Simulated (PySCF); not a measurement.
Stepwise substitution at one centre (In F-N(CH3)2). Gas-phase values, no solvent. One relaxed conformer stands for each flexible species; it need not be the lowest. Strings in code marks are SMILES.

The four lowest singlet excitations (Tamm–Dancoff). Level of theory: CAM-B3LYP-D3(BJ)/def2-TZVP // CAM-B3LYP-D3(BJ)/def2-SVP (PySCF 2.14.0). Excitations are Tamm–Dancoff values on a coarser integration grid. The basis has no diffuse functions, so Rydberg states are missing or too high.

```csv
state,energy (eV),wavelength (nm),oscillator strength
S1,4.04,307,0.002
S2,4.04,307,0.002
S3,4.85,256,0.118
S4,4.85,255,0.118
```

**Question.** Which member gives these states?
A. `C[N](C)[In]([F])[F]` (C–N–In–F torsion 180°)
B. `C[N](C)[In]([N](C)C)[N](C)C`
C. `C[N](C)[In]([F])[N](C)C` (C–N–In–F torsion 180°, F–In–N–C torsion 180°)
D. `[F][In]([F])[F]`

**Answer.** B, `C[N](C)[In]([N](C)C)[N](C)C`
